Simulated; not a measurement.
Consider the substitution at a C–C bond: `F/C=C(\[SiH3])CF` + silanol → `FCO[SiH3]` + `F/C=C/[SiH3]`.

Gas-phase electronic energies from the program, PBE0-D4/def2-TZVP geometries. CCSD(T)/CBS is the MP2 limit (def2-TZVPP, def2-QZVPP) plus CCSD(T) − MP2 in def2-TZVPP, frozen cores. Double bonds are as drawn, so ΔE can hold a change between cis and trans. DFT in def2-TZVPP. B3LYP here is the variant with VWN-RPA as its local correlation; programs differ in this. One conformer a species, not always the lowest.

(1) Is it downhill or uphill in electronic energy at CCSD(T)/CBS, and by how much? (Estimate.)

(2) What do these levels give: PBE-D4, r2SCAN-D4, PBE0-D4, ωB97X-V, B2PLYP, B3LYP, HF/def2-TZVPP, MP2/def2-TZVPP, CCSD/def2-TZVPP, MP2/def2-QZVPP, SCS-MP2/def2-QZVPP, MP2/CBS(def2)? (Estimate.)

Largest T1 diagnostic among the species: 0.012.

Results:

(1) The calculation gave: Uphill: ΔE = +17.2 kJ/mol.

(2) The calculation gave: PBE-D4 14.6, r2SCAN-D4 13.4, PBE0-D4 15.2, ωB97X-V 11.9, B2PLYP 11.0, B3LYP 7.8, HF/def2-TZVPP -0.1, MP2/def2-TZVPP 18.6, CCSD/def2-TZVPP 13.4, MP2/def2-QZVPP 19.9, SCS-MP2/def2-QZVPP 15.8, MP2/CBS(def2) 21.2 kJ/mol.

In def2-TZVPP, CCSD(T) changes the Hartree–Fock value by +14.7 kJ/mol (the triples alone add +1.1 kJ/mol) and MP2 changes it by +18.7 kJ/mol. The D4 term adds +3.7 kJ/mol with B3LYP and +2.1 kJ/mol with PBE0; it sums over pairs of atoms, weighted by their polarisabilities, and B3LYP, whose exchange is more repulsive, gets the larger term.

Wall times of runs on species here (6 to 12 atoms): PBE-D4/def2-TZVPP single point (4 runs), 1.1 to 3.2 s each on 2 to 4 threads; r2SCAN-D4/def2-TZVPP single point (4 runs), 2 to 6.5 s each on 2 to 4 threads; PBE0-D4/def2-TZVP relaxation (4 runs), 6 to 45 s each on 2 to 4 threads; PBE0-D4/def2-TZVP vibrational analysis (3 runs), 22 s to 2.1 min each on 2 threads. The processor was Arm Neoverse V1 (where recorded). Some hosts were shared, so the times are rough. The program was a development build.
